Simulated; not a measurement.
Polarisability of the lawrencium ion Lr6+, [Rn] 5f11, at imaginary frequency. Calculated with a radial shooting solver on a logarithmic mesh with Libxc functionals: scalar-relativistic Kohn-Sham, PBE, spin-unpolarised, spherical densities, finite nucleus; Fermi nuclear charge, rms radius 5.95 fm (estimated from 0.836 A^(1/3) + 0.57 fm). Response by self-consistent Sternheimer equations with the Hartree and adiabatic LDA kernel, the relativistic mass of each level held fixed and spin-orbit coupling left out.

w (hartree),alpha1(iw) (bohr^3)
0.00266,3.331
0.0143,3.331
0.0360,3.330
0.0697,3.327
0.118,3.319
0.186,3.301
0.280,3.264
0.413,3.190
0.605,3.046
0.892,2.782
1.35,2.342
2.12,1.721
3.59,1.032
6.94,0.4493
17.5,0.1082

Static values: alpha1 = 3.331 bohr^3 (0.4936 angstrom^3; uncoupled 6.332). C6 = 19.01, triple-dipole C9 = 44.77 atomic units. One-pole (London) frequency 4 C6 / (3 alpha1^2) = 2.284 hartree, against 3.455 for minus the highest occupied eigenvalue.

Cost: the calculation behind this took 1.1 s of wall time on one thread (processor not recorded).
